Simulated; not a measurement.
The table gives one normalised radial function P(r) = r R(r) (large component) of Cm69+ in [Ar] 3d9 (r in bohr). Calculated with a radial shooting solver on a logarithmic mesh with Libxc functionals: Dirac Kohn-Sham, PBE, spin-unpolarised, spherical densities, finite nucleus; open shells fill j = l - 1/2 first; Fermi nuclear charge, rms radius 5.8153 fm.

r	P
0.001115	0.6949
0.001535	0.8292
0.002131	0.9710
0.002935	1.0958
0.004074	1.1783
0.00561	1.1669
0.007788	0.9950
0.01073	0.6038
0.01489	-0.0591
0.0205	-0.8844
0.02846	-1.6280
0.0392	-1.7662
0.05441	-0.8316
0.07494	1.0076
0.104	2.7269
0.1433	2.9440
0.1989	1.7289
0.2739	0.5321
0.3802	0.0670

Which n and l does it have? It may be an empty orbital.

Answer. n = 3, l = 0: the number of nodes gives n - l - 1 = 2, the rise at small r points to l (this Dirac orbital starts outside the nucleus as r^gamma with gamma = sqrt((l + 1)^2 - (Z/c)^2) = 0.71; the j = 1/2 orbital of l + 1 starts with the same power, but with a smaller coefficient, and then steepens), and the extent must fit the shell. The curve is that of 3s1/2. 3s1/2: eigenvalue -10633.2 eV, 2 radial nodes at r = 0.0145, 0.0636 bohr, <r> = 0.135 bohr, 90 % of the charge inside 0.199 bohr.

Timing: the run behind this took 0.06 s (wall time) on one thread (processor not recorded).
